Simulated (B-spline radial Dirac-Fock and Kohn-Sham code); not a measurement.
Model: ΔSCF Dirac-Fock with Breit, self-energy and vacuum polarisation, finite nucleus, configuration average. Program: a radial B-spline solver. Free neutral atoms.

Q: Order these X-ray lines by photon energy, lowest first.
A. Pb Lβ15
B. At Lα1
C. Au Lβ5
D. Ra Lℓ
E. Ra Lα2
F. Tm Lγ4

A: F (10092.2 eV), D (10615.0 eV), B (11424.8 eV), C (11916.6 eV), E (12194.1 eV), A (12595.9 eV).

Values without a named source are computed, but for edge energies of neutral atoms, which are taken from tables.
